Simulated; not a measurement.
All-electron atom: the hafnium ion Hf32+ in [Kr] 4d4.

Calculated with a radial shooting solver on a logarithmic mesh with Libxc functionals: scalar-relativistic Kohn-Sham, PBEsol, spin-polarised, spherical densities, finite nucleus; open shells are filled with parallel spins first (spin-orbit coupling, left out, can overturn this in heavy ions); Fermi nuclear charge, rms radius 5.347 fm.

Energy parts (eV):
| part | energy |
|---|---|
| total | -395221.06 |
| kinetic | 434345.58 |
| electron-nucleus | -922220.54 |
| Hartree | 99561.96 |
| exchange-correlation | -6908.05 |

Orbitals (lengths in bohr, moments of r in powers of bohr; r(90%) holds 90 % of the orbital's charge):
orbital  occ.  eigenvalue (eV)      <r>  <1/r>  r(90%)
1s up       1        -66487.14  0.01900  83.75  0.0345
1s down     1        -66487.04  0.01900  83.75  0.0345
2s up       1        -12412.00  0.08040  19.56   0.125
2s down     1        -12407.96  0.08039  19.56   0.125
2p up       3        -11054.52  0.07173  17.85   0.117
2p down     3        -11051.22  0.07172  17.85   0.117
3s up       1        -3770.512   0.2073  7.292   0.303
3s down     1        -3768.235   0.2072  7.295   0.303
3p up       3        -3364.409   0.2067  6.771   0.309
3p down     3        -3361.919   0.2066  6.774   0.308
3d up       5        -2890.114   0.1868  6.406   0.289
3d down     5        -2886.617   0.1868  6.406   0.289
4s up       1        -1614.444   0.4297  3.400   0.608
4s down     1        -1604.058   0.4299  3.398   0.609
4p up       3        -1466.821   0.4436  3.179   0.633
4p down     3        -1456.569   0.4440  3.175   0.634
4d up       4        -1284.065   0.4462  2.968   0.650
4d down     0        -1273.855   0.4467  2.965   0.651
4f up       0        -1094.756   0.4228  2.727   0.629
4f down     0        -1085.883   0.4224  2.732   0.630
5s up       0        -884.3438   0.7562  1.908    1.05
5s down     0        -879.6055   0.7587  1.899    1.05
5p up       0        -819.5836   0.7866  1.802    1.10
5p down     0        -815.1794   0.7892  1.795    1.10
5d up       0        -737.7223   0.8133  1.695    1.15
5d down     0        -733.5828   0.8162  1.689    1.15

The highest occupied level is 4d up at -1284.1 eV. Summed over all electrons, <r^2> = 3.516 bohr^2, which gives a Langevin (diamagnetic) susceptibility term of -2.79 x 10^-6 cm^3/mol. The spin density at the nucleus is -28.07 e/bohr^3 (1s -3.22, 2s -23.24, 3s -7.18, 4s 5.57). Spin moment in Bohr magnetons: 4. The density falls to 0.001 e/bohr^3 at r = 1.17 bohr.

The calculation behind this took 0.18 s (wall time) on one thread (processor not recorded).
